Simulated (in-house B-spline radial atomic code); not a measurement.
Ionisation energies along the 50-electron series, configuration [Kr] 4d10 4f4, as differences of self-consistent energies. Dirac energy differences include first-order Breit, QED and recoil terms. NIST's values go from ground level to ground level; the uncertainty of those that are theory runs from under 0.1 % in few-electron ions to several per cent in heavy many-electron ones. Computed with a radial B-spline atomic code at the basis-set limit: Dirac-Hartree-Fock, average of the configuration, finite nuclei.

For ions that NIST doesn't list, the configuration is carried over from the isoelectronic series.

```csv
ion,configuration after,ionisation energy (eV),IE/(q+1)² (eV),Breit and QED recoil part (eV)
Mt59+,[Kr] 4d10 4f3,3672.1,1.02,-1.1226
Ds60+,[Kr] 4d10 4f3,3786.9,1.0177,-1.1954
Rg61+,[Kr] 4d10 4f3,3903.5,1.0155,-1.2709
Cn62+,[Kr] 4d10 4f3,?,?,?
Fl64+,[Kr] 4d10 4f3,4263.5,1.0091,-1.515
Mc65+,[Kr] 4d10 4f3,4386.9,1.0071,-1.6024
Lv66+,[Kr] 4d10 4f3,4512.0,1.0051,-1.6931
Ts67+,[Kr] 4d10 4f3,?,?,?
Og68+,[Kr] 4d10 4f3,4767.2,1.0013,-1.8844
```

Problem. Fill in the row of Cn62+.

Solution. ionisation energy (eV): 4021.8; IE/(q+1)² (eV): 1.0133; Breit and QED recoil part (eV): -1.3493.

Problem. Fill in the row of Ts67+.

Solution. ionisation energy (eV): 4638.8; IE/(q+1)² (eV): 1.0032; Breit and QED recoil part (eV): -1.787.

Cost: 18 timed runs behind this took 0.51 to 2.5 s of wall time each (median 0.8 s), on one thread (processor not recorded).
